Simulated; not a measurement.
C4H4AgO (charge +1), singlet: a pair in one relaxed arrangement.

Input (in.yaml):

```yaml
crystal:
  periodic: [false, false, false]
  atoms:
    - {symbol: Ag, position_ang: [0.110317, -2.090687, -1.212378]}
    - {symbol: C, position_ang: [-0.860294, -0.344048, -0.002343]}
    - {symbol: C, position_ang: [-0.395244, 0.888914, -0.565775]}
    - {symbol: C, position_ang: [0.830435, 1.099140, -0.033391]}
    - {symbol: O, position_ang: [1.177519, 0.091508, 0.799992]}
    - {symbol: C, position_ang: [0.167257, -0.787413, 0.829573]}
    - {symbol: H, position_ang: [-1.872114, -0.730194, -0.016120]}
    - {symbol: H, position_ang: [-0.924971, 1.535117, -1.246960]}
    - {symbol: H, position_ang: [1.561280, 1.883296, -0.151701]}
    - {symbol: H, position_ang: [0.205814, -1.545634, 1.599003]}
basis:
  gaussian: {orbitals: def2-SVP}
total_charge: 1
hamiltonian: {xc: pbe0, dispersion: d4}
```

Launched with

```bash
dft run in.yaml --threads 2 --pin off --events-out ev --progress --plain --max-ram 22528MiB --backend cpu
```

What the program printed:

```
Functional definition: PBE0
  name "PBE0"
  cite "Adamo & Barone, J. Chem. Phys. 110, 6158 (1999) doi:10.1063/1.478522"
  cite "Perdew, Burke & Ernzerhof, Phys. Rev. Lett. 77, 3865 (1996) doi:10.1103/PhysRevLett.77.3865"
  parent pbe
  parameter a = 0.25
  parameter kappa = 0.804
  parameter beta = 0.06672455060314922
  exchange = (1 - a)*pbe_x(kappa = kappa, mu = beta*pi^2/3) + a*exact_x
  correlation = pbe_c(beta = beta)
1349 factors; their error is unknown
mean field evaluation 1: about -10229.9364 eV, gradient 6.3e1 eV
mean field evaluation 2: about -10225.3685 eV, gradient 7.8e1 eV
mean field evaluation 4: about -10239.5971 eV, gradient 4.2e0 eV
mean field evaluation 8: about -10239.6342 eV, gradient 9.9e-2 eV
mean field evaluation 16: about -10239.7264 eV, gradient 2.1e-4 eV
mean field -10239.72638733 eV, -376.3030039986 hartree, gradient 5.7e-5 eV, S^2 0.000000; 0 other end points of the search recorded, 0 dependent functions left out
reference -10239.72643015 eV, -376.3030055723 hartree; 27, 27 occupied and 94, 94 virtual orbitals, 1349 factors
Total energy: -10239.93984147 eV, -376.3108482934 hartree
```

Time: 2.6 s of wall clock on 2 CPU threads of an AMD EPYC 7R13; the host was shared. Peak host memory: 0.71 GiB.
